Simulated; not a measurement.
Reactions of CH₈AlBOSi (`[CH3][Al]([SiH3])[BH]O`).

Gas-phase electronic energies from the program, PBE0-D4/def2-TZVP geometries. CBS: MP2 limit from def2 TZ/QZ plus the TZ coupled-cluster correction, frozen cores. This one scheme is used for every species. Functionals use def2-TZVPP. For Br outer-core shells are correlated without core-valence functions, which leaves a few kJ/mol of doubt a bond. Scalar relativity is left out up to krypton. One conformer a species, not always the lowest.

```tsv
reaction	PBE0-D4 (kJ/mol)	CCSD(T)/CBS(def2) (kJ/mol)
`[CH3][Al]([SiH3])[BH]O` + `O[SiH2][SiH3]` → `OBO[SiH2][SiH3]` + `[CH3][AlH][SiH3]`	-176	-182
`[CH3][Al]([SiH3])[BH]O` + `CCO` → `CCOBO` + `[CH3][AlH][SiH3]`	-177	-182
`[CH3][Al]([SiH3])[BH]O` + HBr → `[CH3][Al]([SiH3])[Br]` + `BO`	-212	-220
`[CH3][Al]([SiH3])[BH]O` → `[CH3][AlH][BH]O` + `[SiH2]`	269	248
`[CH3][Al]([SiH3])[BH]O` + `[SiH3]S` → `OBS[SiH3]` + `[CH3][AlH][SiH3]`	-110	-109
```

Largest T1 diagnostic: 0.014, for `[SiH2]`.

Wall-clock times of runs on species here: PBE0-D4/def2-TZVP vibrational analysis (11 runs), 0.9 s to 4.4 min each. They ran on 2 to 4 threads of various AMD EPYC, Arm Neoverse and Intel Xeon processors (where recorded). Some shared hosts; development build.
